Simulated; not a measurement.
A structure relaxed at r2SCAN-D4/def2-SVP, charge 1, doublet:

```xyz
22

C    -0.550   -0.212    3.165
C     1.653    0.617   -9.474
C     2.329    0.873  -13.294
C    -2.322   -0.838   13.298
C     0.984    0.361   -5.694
C    -0.987   -0.371    5.693
C    -0.114   -0.053    0.637
C     1.205    0.445   -6.947
C     0.106    0.028   -0.640
C    -0.766   -0.291    4.418
C     1.877    0.702  -10.740
C     0.761    0.275   -4.420
C     0.543    0.192   -3.167
C    -2.093   -0.761   12.011
C     2.102    0.787  -12.008
C    -1.647   -0.605    9.476
C    -0.330   -0.132    1.889
C     0.322    0.109   -1.892
C    -1.870   -0.683   10.743
C     1.430    0.531   -8.218
C    -1.427   -0.527    8.218
C    -1.205   -0.449    6.947
```

Give its formula.

the cluster C₂₂⁺.

Summarise the bond lengths by kind (pairs closer than 1.2 times the sum of covalent radii, bridged metal pairs left out).

21 × C–C 1.27 to 1.31 Å.

Another isomer (doublet) lies 1.48 eV lower at PBE0-D4/def2-TZVP; other spin states weren't run for this one.

The r2SCAN-D4/def2-SVP relaxation behind this (22 atoms in its input) took 4.2 min on one NVIDIA H100 GPU, with 2 threads of AMD EPYC 7R13. The host and GPU were shared, so the time is rough. The program was a development build.
